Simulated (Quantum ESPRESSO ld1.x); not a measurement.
Values are calculated unless marked as measured or tabulated.
One sound ld1.x (Quantum ESPRESSO 7.5) input for the polonium ion Po+ gives E = -22180.657 hartree in 23 iterations:

```
 &input
    zed=84.0,
    iswitch=1,
    rel=1,
    dft='PW',
    config='[Hg] 6p3',
    verbosity='high',
    prefix='ld1',
    max_out_wfc=37,
    file_charge='ld1.rho',
 /
```

Changed or added lines, one case at a time, and what came of them:

- beta=0.001: not converged. So little new potential is mixed in that the limit of 200 iterations comes first; the energy is off by -4.906 hartree.
- rel=2 lsd=1: refused. The program stops in ld1_readin with "local spin density and spin-orbit not allowed": spin polarisation goes with rel = 0 or 1 alone.
- xmin=-14.0: usable despite the warning. The mesh starts very near the nucleus, where rounding noise provokes warnings (final residual 3e-13); the energy differs from the default mesh by -0.0002045 hartree, which is rather the error of the default start.
- config='[Hg] 6p3 5g1': refused. The program stops in el_config with "l not found:G": the config string knows s, p, d and f alone.
- atom='D2' (without zed): crashed. The symbol names no element; the program warns, takes a nuclear charge of zero and dies without a result.
- config='[Hg] 6p3 7p3': not converged. The string holds 86 electrons for Z = 84, so the species has charge -2 and is not the one meant. The extra electrons are not bound, and the cycle does not converge.
